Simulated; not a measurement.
PBE against CCSD(T) for [GeH2]+, multiplicity 2. Each level is taken at its own relaxed geometries (where no basis is named, def2-TZVP; correlated levels with the program's default frozen cores; DFT functionals carry a dispersion term only where D3 is named; B3LYP without a tag has the VWN-RPA local term).

The structure compared is the lowest at CCSD(T) among those that both levels reach and that pass the checks made (modes over 15 cm⁻¹, clear bonding, no singlet with degenerate open orbitals and, where defined, T1 under 0.022 for singlets or 0.03 for open shells and <S²> within 0.1 of the pure value). Its geometry at CCSD(T):

```xyz
3

Ge    -0.0311    -0.0004     0.5056
H     -0.1085    -1.3388    -0.2616
H      0.1396     1.3393    -0.2440
```
Charge +1, spin multiplicity 2.

| quantity | B3LYP/6-31G* | HF/6-31G* | HF | PBE | MP2 | CCSD(T) |
|---|---|---|---|---|---|---|
| mean Ge–H bond (Å) | 1.570 | 1.538 | 1.532 | … | 1.531 | 1.545 |
| highest mode (cm⁻¹) | 2033 | 2258 | 2260 | … | 2235 | 2147 |
| harmonic zero-point energy (kcal/mol) | 6.85 | 7.63 | 7.63 | … | 7.49 | 7.19 |

Task: Estimate the withheld PBE values from the levels shown.

Result: 
- mean Ge–H bond (Å), PBE: 1.570
- highest mode (cm⁻¹), PBE: 2013
- harmonic zero-point energy (kcal/mol), PBE: 6.74

PBE − CCSD(T): mean Ge–H bond (Å) +0.026; highest mode (cm⁻¹) -134; harmonic zero-point energy (kcal/mol) -0.45.

The ab initio and DFT runs are unrestricted. Only some starts were tried; other isomers or loose complexes may lie lower. Modes are matched by rank, not by symmetry. 

CCSD(T) is a level with limits of its own, so these are differences from it and not errors. Atoms up to krypton are treated without relativity. Differences are taken before rounding.
Like structures have the same bonds, angles within 12° and torsions within 30°; open shells and d-metal species must also agree within 0.045 Å and 12 % in the top mode, and such a diatomic may not be both longer by over 0.015 Å and stiffer by over 3 % at one level, to screen out the grossest mismatches of electronic state.
Bonds are judged by distance (1.2 times the sum of covalent radii, 1.32 for bridging hydrogen, 1.5 where pieces are held stiffly; atoms across a flat four-ring of two O, N, S or halogen bridges, and doubly bridged s-block atoms, are not joined).
